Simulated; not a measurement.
All-electron atom: Cu IV in [Ne] 3s2 3p5 3d8 4d1 (not the ground configuration). Method: Dirac Kohn-Sham, BLYP, spin-unpolarised, spherical densities, finite nucleus; open shells fill j = l - 1/2 first; Fermi nuclear charge, rms radius 3.8823 fm; computed with a radial shooting solver on a logarithmic mesh with Libxc functionals.

Normalised radial functions P(r) = r R(r) (large component), r in bohr:

r,3p1/2,4d3/2,4d5/2
0.003444,0.0046,0.0000,0.0000
0.004521,0.0072,0.0000,0.0000
0.005981,0.0117,0.0000,0.0000
0.007851,0.0187,0.0000,0.0000
0.01031,0.0299,0.0001,0.0001
0.01363,0.0484,0.0002,0.0002
0.0179,0.0764,0.0005,0.0004
0.02368,0.1203,0.0010,0.0010
0.03108,0.1830,0.0021,0.0020
0.0408,0.2697,0.0044,0.0042
0.05398,0.3845,0.0089,0.0087
0.07085,0.5111,0.0173,0.0170
0.09375,0.6280,0.0329,0.0325
0.1231,0.6768,0.0586,0.0579
0.1615,0.5923,0.0980,0.0972
0.2137,0.3046,0.1539,0.1531
0.2805,-0.1672,0.2176,0.2169
0.3682,-0.7178,0.2749,0.2746
0.4872,-1.1555,0.3008,0.3013
0.6395,-1.2686,0.2657,0.2672
0.8461,-1.0427,0.1504,0.1530
1.111,-0.6549,-0.0356,-0.0324
1.458,-0.3050,-0.2695,-0.2662
1.929,-0.0954,-0.4999,-0.4974
2.532,-0.0194,-0.6237,-0.6228
3.323,-0.0022,-0.5784,-0.5791
4.397,-0.0001,-0.3779,-0.3793
5.771,0.0000,-0.1641,-0.1651
7.636,0.0000,-0.0398,-0.0401
10.02,0.0000,-0.0050,-0.0051

3p1/2: eigenvalue -133.13 eV, 1 radial node at r = 0.257 bohr, <r> = 0.719 bohr, 90 % of the charge inside 1.10 bohr. 4d3/2: eigenvalue -18.446 eV, 1 radial node at r = 1.06 bohr, <r> = 3.06 bohr, 90 % of the charge inside 4.53 bohr. 4d5/2 (empty): eigenvalue -18.413 eV, 1 radial node at r = 1.07 bohr, <r> = 3.06 bohr, 90 % of the charge inside 4.54 bohr.

Run time: the run behind this took 0.14 s of wall time on one thread of Arm Neoverse N1. The host was shared with other jobs.
